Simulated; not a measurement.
`CB(F)C[SiH3]` → B• + 2 C• + F• + 8 H• + Si•  (atomization)

Program: an electronic-structure code. Geometries: PBE0-D4/def2-TZVP. ΔE: electronic, gas phase. CCSD(T)/CBS adds triple-zeta CCSD(T) − MP2 to the extrapolated MP2 energy (def2 sets, frozen cores). This one scheme is used for every species, atoms too. For atomizations the MP2-based limit and the directly extrapolated one differ by several kJ/mol either way, and by 10 to 25 for some Ge, Se and Sn compounds, so smaller differences from it don't rank the levels. DFT in def2-TZVPP. B3LYP here is the variant with VWN-RPA as its local correlation; programs differ in this. HSE06 is defined as in plane-wave codes. Open shells (•) are unrestricted, without spin–orbit coupling. Spin–orbit coupling would lower the free atoms: a little for B, C, F, Si. Each species was taken in one conformer, which may not be the lowest.

`CB(F)C[SiH3]`:

```xyz
13

C    -0.527    0.640   -1.788
B    -0.194    0.975   -0.299
F     0.418    2.139   -0.051
C    -0.506    0.059    0.917
Si    0.899   -1.157    1.222
H    -1.458    1.158   -2.056
H    -0.691   -0.424   -1.969
H     0.239    1.011   -2.473
H    -1.397   -0.553    0.745
H    -0.633    0.633    1.840
H     1.108   -2.013    0.023
H     2.165   -0.434    1.510
H     0.577   -2.036    2.377
```

```
             level  ΔE (kJ/mol)  difference from CCSD(T)/CBS
       LDA (SPW92)       5506.6                        606.8
            PBE-D4       4954.9                         55.1
          B3LYP-D4       4912.0                         12.2
      CAM-B3LYP-D4       4939.2                         39.4
           ωB97X-V       4921.4                         21.6
            B2PLYP       4864.1                        -35.7
            revPBE       4781.3                       -118.5
            r2SCAN       4922.4                         22.6
             B3LYP       4873.7                        -26.1
             HSE06       4894.6                         -5.2
       HF/def2-SVP       3844.7                      -1055.1
      MP2/def2-SVP       4732.3                       -167.5
     HF/def2-TZVPP       3806.6                      -1093.2
SCS-MP2/def2-TZVPP       4837.7                        -62.1
CCSD(T)/def2-TZVPP       4798.6                       -101.2
SCS-MP2/def2-QZVPP       4904.9                          5.1
       CCSD(T)/CBS       4899.8                            0
```

Largest T1 diagnostic among the species: 0.014.

The D4 term adds +38.3 kJ/mol with B3LYP and +20.3 kJ/mol with PBE0; it sums over pairs of atoms, weighted by their polarisabilities, and B3LYP, whose exchange is more repulsive, gets the larger term. At CCSD(T), def2-SVP lies −206.9 kJ/mol from the extrapolated value and def2-TZVPP −101.2 kJ/mol: correlation converges slowly with the basis, and small sets miss more of it in the bonded molecule than in its fragments.

Wall-clock times of runs on species here (13 atoms): PBE-D4/def2-TZVPP single point, 1.5 s; CAM-B3LYP-D4/def2-TZVPP single point, 2.1 s; B3LYP-D4/def2-TZVPP single point, 2.7 s; wB97X-V/def2-TZVPP single point, 4 s; CCSD(T)/def2-TZVPP single point, 52 s; PBE0-D4/def2-TZVP vibrational analysis, 99 s. They ran on 4 threads of Intel Xeon 6975P-C. The hosts were shared, and the program was a development build.
